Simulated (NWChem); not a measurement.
|  | SMILES | formula | geometry optimised at |
|---|---|---|---|
| A | [SiH3][TeH] | SiH4Te | PBE0/def2-SVP |
| B | [I][InH][I] | InHI2 | PBE-D3(BJ)/def2-SVP |
| C | [SH][InH][SH] | InH3S2 | PBE-D3(BJ)/def2-SVP |
| D | O[SiH2][AsH2] | SiAsH5O | PBE0/def2-SVP |

### Question
Rank by dipole moment, lowest first, as NWChem gives it at OLYP/def2-SVP; def2 core potentials past Kr. Flexible species stand in one conformer each, which need not be the lowest.

### Answer
A (0.45 D), D (1.34 D), B (1.59 D), C (2.62 D)
